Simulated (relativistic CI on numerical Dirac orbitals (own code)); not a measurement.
Radial Dirac CI calculation of In³³⁺.

Command:

```sh
python run_levels.py task.json out
```

Input:

```
atom In  Z=49  charge=33  electrons=16
nucleus A=115  rms_radius_fm=4.6156
hamiltonian dirac-coulomb  breit=on  qed=on  c_scale=1
orbitals kli  potential=per-configuration
slater_scale 1
correlation none
mixing on
grid step=0.0125 r_max=3.6
scf mixing=0.4 start=green max_iterations=150 tolerance=2e-08 node_fill=0.5
configurations
  [Ne] 3s2 3p4
  [Ne] 3s 3p5
  [Ne] 3s2 3p3 3d
  [Ne] 3p6
  [Ne] 3s2 3p2 3d2
end
```

Output:

```
SCF 1: [Ne] 3s2 3p4
 iter      energy (Ha)   residual   last orbital (Ha)
    1     -5003.570498   4.32e+00   -103.78584
    2     -5025.218088   2.51e+00    -91.87731
    3     -5035.583294   6.19e-02    -77.44878
    4     -5035.618251   3.22e-02    -77.53330
    5     -5035.611784   4.85e-04    -77.34740
    6     -5035.611885   4.93e-05    -77.35013
    7     -5035.611898   4.17e-06    -77.35038
    8     -5035.611897   3.34e-08    -77.35036
    9     -5035.611897   1.04e-08    -77.35036
SCF 2: [Ne] 3s 3p5
 iter      energy (Ha)   residual   last orbital (Ha)
    1     -4997.462521   4.34e+00   -103.78584
    2     -5019.680930   2.53e+00    -91.76534
    3     -5030.294412   6.18e-02    -77.24048
    4     -5030.330121   3.12e-02    -77.32944
    5     -5030.323954   1.70e-04    -77.14139
    6     -5030.323988   6.89e-05    -77.14293
    7     -5030.323971   5.47e-06    -77.14257
    8     -5030.323970   4.59e-08    -77.14255
    9     -5030.323970   1.44e-08    -77.14255
SCF 3: [Ne] 3s2 3p3 3d
 iter      energy (Ha)   residual   last orbital (Ha)
    1     -4996.366602   4.32e+00   -101.31570
    2     -5018.752931   2.51e+00    -87.89159
    3     -5029.441122   6.45e-02    -71.94032
    4     -5029.480165   2.25e-02    -72.01280
    5     -5029.476893   3.67e-04    -71.80404
    6     -5029.476878   1.13e-04    -71.80641
    7     -5029.476861   4.28e-06    -71.80742
    8     -5029.476861   1.36e-07    -71.80740
    9     -5029.476860   1.97e-08    -71.80740
SCF 4: [Ne] 3p6
 iter      energy (Ha)   residual   last orbital (Ha)
    1     -4990.769982   4.37e+00   -103.78584
      ... 9 steps not shown
SCF 5: [Ne] 3s2 3p2 3d2
 iter      energy (Ha)   residual   last orbital (Ha)
    1     -4988.910071   4.35e+00   -101.31570
    2     -5012.072281   2.52e+00    -87.73385
    3     -5023.108477   6.76e-02    -71.66037
    4     -5023.152853   2.98e-02    -71.75661
    5     -5023.147714   3.92e-04    -71.52898
    6     -5023.147666   1.84e-04    -71.53234
    7     -5023.147620   4.61e-06    -71.53192
    8     -5023.147619   1.57e-07    -71.53189
    9     -5023.147619   1.85e-08    -71.53189
orbital energies (Ha): 1s -1083.8956  2s -216.9129  2p1/2 -207.2068  2p3/2 -199.3301  3s -82.7738  3p1/2 -79.2163  3p3/2 -77.3504
configuration averages (Ha): Dirac-Coulomb, Breit, QED
  3s2 3p4                      -5035.611897    3.735313    2.757029
  3s 3p5                       -5030.323970    3.747883    2.722947
  3s2 3p3 3d                   -5029.476860    3.697784    2.754689
  3p6                          -5024.521535    3.761856    2.688967
  3s2 3p2 3d2                  -5023.147619    3.661815    2.752361
levels: no., configuration, term, J, E (cm-1), weight
   1 3s2 3p4                3P   2                0.0  0.74
   2 3s2 3p4                1S   0            73903.5  0.56
   3 3s2 3p4                3P   1           380651.9  0.99
   4 3s2 3p4                1D   2           434472.3  0.74
   5 3s2 3p4                3P   0           840462.7  0.57
   6 3s 3p5                 3P*  2          1096422.6  0.31
   7 3s2 3p3 3d             5D*  1          1116892.7  0.30
   8 3s 3p5                 3P*  2          1137946.8  0.31
   9 3s2 3p3 3d             5D*  3          1143256.0  0.30
  10 3s2 3p3 3d             5D*  0          1145617.3  0.47
  11 3s2 3p3 3d             5D*  4          1218632.8  0.43
  12 3s 3p5                 3P*  1          1285627.8  0.29
  13 3s2 3p3 3d             5D*  2          1301986.9  0.35
  14 3s2 3p3 3d             3G*  3          1337603.5  0.27
lowest total energy -5030.558122 Ha
end: converged
```

Against the reference input this run has: node fill of the KLI weights 0.5. The reference run ends at -5030.550198 Ha with Breit and QED terms.
